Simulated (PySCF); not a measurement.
## Broadened absorption spectrum of C4H7NO2

C4H7NO2.
Geometry (GFN2-xTB, Å), atoms numbered from 1 in this order:
```
atom  x, y, z in Å
N1    -1.9392    1.2175    0.1879
C2    -1.6963    0.1015    0.6955
C3    -0.5828   -0.8705    0.3994
C4     0.2842   -0.4873   -0.7979
O5     0.9452    0.7697   -0.6032
C6     2.0104    0.7712    0.1778
O7     2.4950   -0.1729    0.7271
H8    -1.2872    1.5270   -0.5315
H9    -2.3764   -0.2310    1.4768
H10    0.0448   -0.9509    1.2916
H11   -1.0156   -1.8568    0.2180
H12    1.0401   -1.2612   -0.9665
H13   -0.3214   -0.3583   -1.6983
H14    2.3983    1.8016    0.2412
```

Method: TDDFT wB97X-D/def2-SVPD, vertical, gas phase, core orbitals frozen in the response (PySCF 2.14.0, density-fitted response routines).

Broadening: Gaussians 0.25 eV wide at half height, area fixed by f = 4.319×10⁻⁹ ∫ε dν̃. The width is an assumption, not a result. The curve ends short of the highest state used, and states not computed would add to its high-energy end.

```json
{"E (eV)": "4.92", "ε (L mol⁻¹ cm⁻¹)": "1"}
{"E (eV)": "5.06", "ε (L mol⁻¹ cm⁻¹)": "27"}
{"E (eV)": "5.20", "ε (L mol⁻¹ cm⁻¹)": "221"}
{"E (eV)": "5.33", "ε (L mol⁻¹ cm⁻¹)": "326"}
{"E (eV)": "5.47", "ε (L mol⁻¹ cm⁻¹)": "93"}
{"E (eV)": "5.61", "ε (L mol⁻¹ cm⁻¹)": "5"}
{"E (eV)": "5.74", "ε (L mol⁻¹ cm⁻¹)": "8"}
{"E (eV)": "5.88", "ε (L mol⁻¹ cm⁻¹)": "77"}
{"E (eV)": "6.01", "ε (L mol⁻¹ cm⁻¹)": "128"}
{"E (eV)": "6.15", "ε (L mol⁻¹ cm⁻¹)": "42"}
{"E (eV)": "6.29", "ε (L mol⁻¹ cm⁻¹)": "2"}
{"E (eV)": "6.42", "ε (L mol⁻¹ cm⁻¹)": "0"}
{"E (eV)": "6.56", "ε (L mol⁻¹ cm⁻¹)": "0"}
{"E (eV)": "6.70", "ε (L mol⁻¹ cm⁻¹)": "0"}
{"E (eV)": "6.83", "ε (L mol⁻¹ cm⁻¹)": "0"}
{"E (eV)": "6.97", "ε (L mol⁻¹ cm⁻¹)": "0"}
{"E (eV)": "7.11", "ε (L mol⁻¹ cm⁻¹)": "1"}
{"E (eV)": "7.24", "ε (L mol⁻¹ cm⁻¹)": "90"}
{"E (eV)": "7.38", "ε (L mol⁻¹ cm⁻¹)": "1495"}
{"E (eV)": "7.51", "ε (L mol⁻¹ cm⁻¹)": "4284"}
{"E (eV)": "7.65", "ε (L mol⁻¹ cm⁻¹)": "2491"}
{"E (eV)": "7.79", "ε (L mol⁻¹ cm⁻¹)": "312"}
{"E (eV)": "7.92", "ε (L mol⁻¹ cm⁻¹)": "1093"}
{"E (eV)": "8.06", "ε (L mol⁻¹ cm⁻¹)": "5335"}
```

(1) Locate the maxima and give the states behind the curve.

(2) On this curve, what absorbance would a 10⁻⁵ mol/L sample give at 248 nm over a 1 cm path?

(3) Coming from long wavelengths, where does ε first pass 100 L mol⁻¹ cm⁻¹?

Answers

(1) 234 nm (5.30 eV), ε about 340, made up of S1 (100%); 207 nm (5.99 eV), ε about 130, made up of S2 (100%); 165 nm (7.54 eV), ε about 4400, made up of S3 (66%) and S4 (34%) (ε in L mol⁻¹ cm⁻¹; maxima over ε = 5, shares over 10%). At its high-energy end, 8.06 eV, the curve is still rising (ε about 5300, from S5 and S6). The states used: S1 5.30 eV (f 0.0032); S2 5.99 eV (f 0.0012); S3 7.54 eV (f 0.027); S4 7.54 eV (f 0.014); S5 8.11 eV (f 0.048); S6 8.29 eV (f 0.056); S7 8.44 eV (f 0.133); S8 8.66 eV (f 0.100).

(2) 248 nm is 4.999 eV, where ε is about 6.4 L mol⁻¹ cm⁻¹, so A = ε c l ≈ 6.4e-05 (Beer–Lambert, with the gas-phase spectrum and the assumed width).

(3) At about 242 nm (5.13 eV), 0.17 eV below S1.

Time: 62 s wall; peak memory 0.85 GiB. Hardware: one thread, Arm Neoverse N1 (aarch64), shared host.

One conformer stands for the species.
